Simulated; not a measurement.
Start from `C=C([SiH3])CF` and change one atom or group to get `C=C([SiH3])BN`.

PBE0-D4/def2-TZVP geometries, multiplicity 1. Each molecule was computed in one conformer, which needn't be the lowest.

```tsv
property	`C=C([SiH3])CF`
LUMO energy (PBE0/def2-TZVPP) / eV	-0.44
HOMO energy (B3LYP/def2-TZVPP) / eV	-7.64
HOMO–LUMO gap (PBE0/def2-TZVPP) / eV	7.42
HOMO energy (PBE/def2-TZVPP) / eV	-6.73
size of the dipole moment (ωB97M-V/def2-TZVPP) / D	1.04
HOMO energy (PBE0/def2-TZVPP) / eV	-7.86
```

Task: What does the change do to each property? (Estimate.)

Result: The calculation gave: 
```
                                          property  `C=C([SiH3])BN`  shift
                LUMO energy (PBE0/def2-TZVPP) / eV            -1.00  -0.56
               HOMO energy (B3LYP/def2-TZVPP) / eV            -7.52   0.12
              HOMO–LUMO gap (PBE0/def2-TZVPP) / eV             6.76  -0.66
                 HOMO energy (PBE/def2-TZVPP) / eV            -6.64   0.09
size of the dipole moment (ωB97M-V/def2-TZVPP) / D             1.07   0.03
                HOMO energy (PBE0/def2-TZVPP) / eV            -7.76   0.10
```

With PBE0 the HOMO rises by 0.10 eV and the LUMO falls by 0.56 eV, so the gap narrows by about 0.66 eV. PBE moves the HOMO by 0.09 eV and ωB97M-V by 0.13 eV. Dipoles are sizes alone; their direction can turn.

B3LYP here is the variant with VWN-RPA as its local correlation; programs differ in this.

Positive LUMOs are unbound, so they and the gaps depend on the basis.

Wall-clock times of runs on species here (12 to 13 atoms): PBE0-D4/def2-TZVPP single point (2 runs), 3 to 3.3 s each; B97M-V/def2-TZVPP single point, 10 s; wB97M-V/def2-TZVPP single point (2 runs), 11 to 13 s each; PBE0-D4/def2-TZVP relaxation (2 runs), 30 to 31 s each; PBE0-D4/def2-TZVP vibrational analysis, 3.3 min. They ran on 4 threads of Arm Neoverse V1. The hosts were shared with other jobs. The program was a development build.
